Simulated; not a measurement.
Question: The mean radii <r> (bohr) of the occupied orbitals of an atom or ion are listed with their occupations. Calculated with a radial shooting solver on a logarithmic mesh with Libxc functionals: scalar-relativistic Kohn-Sham, PBE, spin-polarised, spherical densities, point nucleus.

orbital  occ.      <r>
1s down     1  0.01363
1s up       1  0.01363
2s up       1  0.05726
2s down     1  0.05726
2p up       3  0.05340
2p down     3  0.05340
3s up       1   0.1478
3s down     1   0.1478
3p up       3   0.1521
3p down     3   0.1521
3d up       5   0.1384
3d down     5   0.1383
4s up       1   0.3201
4s down     1   0.3201
4p up       3   0.3449
4p down     3   0.3449
4d up       5   0.3580
4d down     5   0.3580
4f up       7   0.3546
4f down     7   0.3546
5s up       1   0.6673
5s down     1   0.6664
5p up       3   0.7520
5p down     3   0.7506
5d up       5   0.8844
5d down     5   0.8823
6s up       1    1.462
6s down     1    1.469
6p up       3    1.776
6p down     3    1.792
5f up       3    1.403

Name the element and its charge. Open shells, if any, are filled with parallel spins first.

Answer: Z = 92, uranium, charge +3: U3+ in [Rn] 5f3. The 1s radius gives Z: for a bare nucleus <r> = (2 gamma + 1)/(2Z) with gamma = sqrt(1 - (Z/c)^2), 0.01349 bohr for Z = 92, and screening makes it slightly larger (0.01363 here). The occupations add up to 89, and the charge is Z minus that.

The calculation behind this took 0.39 s of wall time on one thread (processor not recorded).
